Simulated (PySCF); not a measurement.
Method: PBE-D3(BJ)/def2-TZVP // PBE-D3(BJ)/def2-SVP in PySCF. Isolated molecules, 0 K electronic values unless said otherwise. One relaxed conformer stands for a flexible species; it need not be the lowest. 

Reference species (SMILES): `C[CH2][In]([CH2]C)[N](C)C` (neutral, multiplicity 1).

| Property | Value |
|---|---|
| HOMO | -4.37 eV |
| HOMO–LUMO gap | 3.04 eV |

Changed species: `C[CH2][In]([N](C)C)[N](C)C` (1 of 3 N(CH3)2 replaced by C2H5; the reference has 2 of 3 N(CH3)2 replaced by C2H5).

Problem. Predict the effect on the HOMO and HOMO–LUMO gap.

Solution. the HOMO rises by 0.14 eV, to -4.23 eV; the HOMO–LUMO gap falls by 0.15 eV, to 2.89 eV.
